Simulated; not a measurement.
Born–Oppenheimer molecular dynamics of C$_{2}$H$_{7}$ClGaN (12 atoms, charge 0, multiplicity 1). It starts at the highest image of a converged band. Of that band: The profile has 2 maxima (images 2, 4) with wells between them (image 3): this band takes more than one step, which may be the mechanism or a detour left from its start path. Neighbouring images differ by up to 2.7 eV, so the band resolves the path poorly. A vibrational analysis at the climbing image gives one clearly imaginary mode, 1493i cm⁻¹: a first-order saddle point.

The calculation used an electronic-structure code, RKS PBE0-D4/def2-SVP.

```
ensemble                      : NVE (velocity Verlet)
time step                     : 0.5 fs
steps asked                   : 200
starting velocities drawn for : 300 K
seed                          : 2832
```

First frame:

```xyz
12
Properties=species:S:1:pos:R:3
Ga -0.959 0.281 1.106
N 0.731 -0.323 0.158
C 0.588 -1.305 -0.901
C -0.574 1.926 0.246
H 0.407 0.854 -0.220
Cl -2.169 -1.372 1.759
H 1.598 -0.453 0.678
H -0.261 -1.021 -1.547
H 1.482 -1.349 -1.545
H 0.382 -2.321 -0.523
H -1.387 2.596 -0.065
H 0.162 2.486 0.855
```

**Question.** How far do the bonds stretch over the last three quarters of this one trajectory? (Pairs bonded in most of those frames.)

**Answer.** 
```csv
bond,mean (Å),spread (Å),shortest,longest
Ga1–N2,1.859,0.077,1.71,2.00
Ga1–C4,2.044,0.122,1.84,2.22
Ga1–Cl6,2.213,0.027,2.17,2.25
N2–C3,1.461,0.024,1.42,1.50
N2–H7,1.022,0.008,1.01,1.04
C3–H8,1.107,0.017,1.08,1.14
C3–H9,1.105,0.011,1.08,1.12
C3–H10,1.111,0.025,1.07,1.15
C4–H5,1.135,0.102,0.98,1.29
C4–H11,1.111,0.031,1.03,1.18
C4–H12,1.107,0.040,1.03,1.18
```

Mean temperature of the second half: 1409 K. The conserved energy stayed within 0.49 meV per atom of its start (net change -0.022 meV per atom), so the integration is sound. The kinetic energy rose, since the run started high on the potential surface and went downhill. A run of 0.1 ps of so small a system gives no equilibrium averages. The orbitals stay closed-shell, which can raise the energy where a bond breaks towards radicals; this wasn't checked here.

Run time: 14 min on 4 threads of Arm Neoverse N1, with other jobs on the host, peak memory 0.36 GiB.
